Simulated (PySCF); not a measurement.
From one molecule to another.

First species: C5H10P2.
Z-matrix (Å and degrees, GFN2-xTB geometry), rows numbered from 1:
```
C 
C   1  1.4909
C   2  1.3289  1  126.90
C   3  1.4957  2  116.98  1   177.97
C   4  1.5302  3  107.04  2    19.59
P   2  1.8380  1  120.40  3  -179.59
P   6  2.1827  2   96.10  1   -94.53
H   1  1.0882  2  110.80  3    -2.29
H   1  1.0899  2  110.24  3   118.55
H   1  1.0908  2  110.16  3  -122.83
H   3  1.0802  2  123.42  1     0.40
H   4  1.0964  3  108.66  2   -99.10
H   4  1.0918  3  111.92  2   142.06
H   5  1.0940  4  110.40  3    89.59
H   5  1.0918  4  112.95  3  -149.53
H   7  1.3938  6   92.26  2    83.46
H   7  1.3949  6   92.72  2   175.23
```

Second species: C6H7N3.
Cartesian coordinates in Å at the GFN2-xTB level; atoms count from 1:
```xyz
16
C6H7N3 angstrom
C      2.3211    0.7526   -0.2637
N      3.0845   -0.2985   -0.0514
N      2.5105   -1.4369    0.2378
C      1.2000   -1.5016    0.3067
C      0.3972   -0.3680    0.0752
C     -1.0622   -0.4147    0.1426
C     -1.8585    0.4573   -0.8029
C     -1.8036    0.8069    0.6379
N      0.9963    0.7833   -0.2163
H      2.8240    1.6816   -0.4986
H      0.7788   -2.4667    0.5495
H     -1.4657   -1.3879    0.3920
H     -2.7680    0.0435   -1.2101
H     -1.2916    1.0646   -1.4911
H     -2.6748    0.6436    1.2534
H     -1.1957    1.6498    0.9275
```

Levels: wB97X-D/def2-SVPD for HOMO energy, LUMO energy, HOMO–LUMO gap and static isotropic polarisability; TDDFT wB97X-D/def2-SVPD for lowest singlet excitation; TDA wB97X-D/def2-SVPD for lowest triplet excitation (Tamm–Dancoff). Geometries: GFN2-xTB. All species are isolated and taken at one optimised geometry, non-relativistic unless stated; the electronic structure was computed with PySCF and density fitting.

Dipoles, sizes and rotational constants follow the conformer. The torsions of the flexible species, by atom-mapped SMILES:
- `[cH:1]1[n:2][n:3][cH:4][c:5]([CH:6]2[CH2:7][CH2:8]2)[n:9]1`: C4–C5–C6–C7 -145°

The conformers of `CC1=CCCP1P` aren't listed.

```json
{"property": "HOMO energy", "column X": "-8.71 eV", "column Y": "-7.92 eV"}
{"property": "LUMO energy", "column X": "-0.18 eV", "column Y": "1.49 eV"}
{"property": "HOMO–LUMO gap", "column X": "8.53 eV", "column Y": "9.41 eV"}
{"property": "lowest singlet excitation", "column X": "3.26 eV", "column Y": "5.14 eV"}
{"property": "lowest triplet excitation (Tamm–Dancoff)", "column X": "2.59 eV", "column Y": "4.02 eV"}
{"property": "static isotropic polarisability", "column X": "86.1 au", "column Y": "107.8 au"}
```

(1) Which column belongs to which species?

(2) How does each property change from the first species to the second?

## Answers

(1) Column X is the second species and column Y the first. The first has 17 atoms and 70 electrons, the second 16 and 64.

(2) HOMO energy -0.79 eV; LUMO energy -1.67 eV; HOMO–LUMO gap -0.88 eV; lowest singlet excitation -1.88 eV; lowest triplet excitation (Tamm–Dancoff) -1.43 eV; static isotropic polarisability -21.7 au.

On the first: The principal polarisabilities are 95.0, 108.0 and 120.3 au; their mean is the isotropic value. In wavenumbers S1 is 41400 cm⁻¹ (1 eV = 8065.54 cm⁻¹).

On the second: The polarisability is 12.75 Å³ as a volume (1 au = 0.148185 Å³), or 1.34 au for each of the 64 electrons. S1 lies 5.27 eV below the HOMO–LUMO gap; its leading configuration is HOMO→LUMO, weight 0.98.

Of two timed runs behind this (TDDFT wB97X-D/def2-SVPD; inputs of 16 to 17 atoms), the shorter took 72 s of wall time and the longer 74 s, on one thread of Arm Neoverse V1 (where recorded). Some hosts were shared with other jobs, which can slow a run.
